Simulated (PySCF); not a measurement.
```xyz
24

B     -0.5539    -1.3241     0.4404
B      1.0566    -0.8503     1.0443
B     -1.2490     0.9047    -1.2570
B      1.0807     0.8303     1.4495
B     -0.4381    -0.0925     1.6809
B      0.7859    -1.0669    -0.7058
B     -0.8977    -0.7879    -1.2261
B      0.4122     0.3598    -1.6513
B      1.7034     0.3186    -0.1512
B     -1.7294    -0.0513     0.1809
H     -1.0226    -2.3611     0.8153
H      1.7289    -1.6290     1.6553
H     -1.9753     1.5397    -1.9634
H      1.6879     1.4227     2.2922
H     -0.8897    -0.2060     2.7830
H      1.4349    -1.8894    -1.2871
H     -1.4226    -1.5283    -2.0058
H      0.8537     0.5763    -2.7419
H      2.8531     0.5126    -0.4190
H     -2.8891    -0.1421     0.4601
H     -0.0631     1.5268    -1.2352
H     -1.5180     1.2475     0.0095
H      1.2529     1.4848     0.2937
H     -0.2020     1.2055     1.5385
```

Charge 0, multiplicity 1.

Give the Mulliken and meta-Löwdin atomic charges from ωB97X-D3(BJ)/def2-SVP // B3LYP-D3(BJ)/def2-SVP (PySCF).


```tsv
atom	Mulliken (e)	meta-Löwdin (e)
B1	0.04	-0.10
B2	0.04	-0.13
B3	-0.07	-0.08
B4	-0.07	-0.08
B5	-0.06	-0.09
B6	0.04	-0.10
B7	0.04	-0.13
B8	-0.06	-0.09
B9	-0.06	-0.09
B10	-0.06	-0.09
H11	-0.02	0.05
H12	-0.02	0.04
H13	0.05	0.05
H14	0.05	0.05
H15	0.02	0.04
H16	-0.02	0.05
H17	-0.02	0.04
H18	0.02	0.04
H19	0.02	0.04
H20	0.02	0.04
H21	0.03	0.14
H22	0.03	0.14
H23	0.03	0.14
H24	0.03	0.14
```
